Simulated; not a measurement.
`C[CH](C)[GaH2]` + H₂Se → `[GaH2][SeH]` + propane at 298.15 K and 1 bar (ligand exchange at a Ga–C bond).

Program: an electronic-structure code. Geometries: PBE0-D4/def2-TZVP. ΔE: electronic, gas phase. CBS: MP2 limit from def2 TZ/QZ plus the TZ coupled-cluster correction, frozen cores. For Ga, Se outer-core shells are correlated without core-valence functions, which leaves a few kJ/mol of doubt a bond. Scalar relativity is left out up to krypton.

| species | CCSD(T)/CBS energy (Eh) | H − E (kJ/mol) | S (J/(mol·K)) |
| --- | --- | --- | --- |
| `C[CH](C)[GaH2]` | -2043.49535 | 298.2 | 348.5 |
| H₂Se | -2401.89790 | 45.8 | 219.1 |
| `[GaH2][SeH]` | -4326.46797 | 70.5 | 291.2 |
| `CCC` | -118.98051 | 285.9 | 268.4 |

H − E and S are ideal-gas, rigid-rotor, harmonic terms from PBE0-D4/def2-TZVP. 1 Eh = 2625.50 kJ/mol, R = 8.31446 J/(mol·K).

By hand: ΔE, ΔH, ΔS and ΔG.

ΔE = (-4326.46797) + (-118.98051) − (-2043.49535) − (-2401.89790) = -0.05523 Eh = -145.0 kJ/mol. Δ(H − E) = 70.5 + 285.9 − 298.2 − 45.8 = 12.4, so ΔH = -132.6 kJ/mol. ΔS = 291.2 + 268.4 − 348.5 − 219.1 = -8.0 J/(mol·K). ΔG = -132.6 − 298.15 × (-8.0)/1000 = -130.2 kJ/mol.

By hand: the equilibrium constant, and the temperature at which ΔG would vanish if ΔH and ΔS stayed fixed.

log₁₀ K = −ΔG/(RT ln 10) = 22.8. ΔG = 0 at ΔH/ΔS = 16575 K, far beyond where these terms or the molecules hold.

The number of gas molecules stays the same, so ΔS is small and ΔH decides. A doubt of 5 kJ/mol in ΔE shifts log₁₀ K by 0.9 here. Modes under 60 cm⁻¹, often nearly free rotors, make the harmonic entropy too high. These are equilibria of isolated gas molecules and say nothing of rates. Largest T1 diagnostic: 0.012 (customary marks: 0.02 for closed shells, 0.045 for open ones).

Wall-clock times of runs on species here (3 to 13 atoms): PBE0-D4/def2-TZVP relaxation (4 runs), 3.7 s to 1.8 min each; PBE0-D4/def2-TZVP vibrational analysis (4 runs), 4.5 s to 2.5 min each. They ran on 2 to 4 threads of AMD EPYC 7R13 or Arm Neoverse V2 (where recorded). Some hosts were shared, and the program was a development build.
